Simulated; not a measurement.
Excited configurations of neutral fermium: one electron is placed in a higher orbital outside [Rn] 5f12 7s1. The ground configuration is [Rn] 5f12 7s2. Calculated with a radial shooting solver on a logarithmic mesh with Libxc functionals: scalar-relativistic Kohn-Sham, PBE, spin-polarised, spherical densities, finite nucleus; open shells are filled with parallel spins first (spin-orbit coupling, left out, can overturn this in heavy ions); Fermi nuclear charge, rms radius 5.89 fm (estimated from 0.836 A^(1/3) + 0.57 fm). Excitation = E - E(ground); binding = E(ion) - E, where the ion is the core of charge +1; n* = 1/sqrt(2 binding) in atomic units, and the quantum defect is n - n*.

outer orbital  excitation (eV)  binding (eV)  eigenvalue (eV)  <r> (bohr)
6d                       2.941         3.538           -0.957       4.140
6f                       5.501         0.978           -0.472       16.33
7p                       2.872         3.607           -1.885       5.626
7d                       4.971         1.508           -0.786       11.82
7f                       5.787         0.692           -0.404       27.57

The Delta-SCF ionisation energy is 6.479 eV (NIST Atomic Spectra Database: 6.5 eV, semi-empirical). Self-interaction in the functional shifts the binding energies and quantum defects, so they are the method's values and not measured ones. Open shells are spherical and high-spin; term and fine-structure splittings are not resolved. Spin-orbit splitting is averaged out at the scalar-relativistic level.

Run times: 7 timed runs behind this took 0.47 to 1 s of wall time each (median 0.53 s), on one thread (processor not recorded).
